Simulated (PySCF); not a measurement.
The PySCF input, for Se(F)(OH) with its atoms displaced from the relaxed geometry:
```python
from pyscf import gto, scf, dft

mol = gto.M(
    atom='''
Se    0.080612    0.153729    0.416318
F    -0.125602    1.426087   -0.648742
O    -0.188925   -1.415348   -0.821763
H    -1.068409   -1.438299   -0.905823
''',
    basis='sto-3g',
    charge=0,
    spin=0,
    verbose=3,
)

mf = dft.RKS(mol)
mf.xc = 'pbe0'
mf.kernel()
g = mf.nuc_grad_method()
grad = g.kernel()
```

Task: Estimate the Mulliken (on the basis functions themselves) charges in atom order that PBE0/STO-3G, gradient run with PySCF returns for this input.

Result: Se1 0.25, F2 -0.16, O3 -0.31, H4 0.23

Task: What is the computed dipole moment (PBE0/STO-3G, gradient)?

Result: 1.38 D

Task: What nuclear repulsion energy does PBE0/STO-3G, gradient give?

Result: 195.5579 Eh

Task: Predict the HOMO-LUMO gap from PBE0/STO-3G, gradient.

Result: 5.67 eV
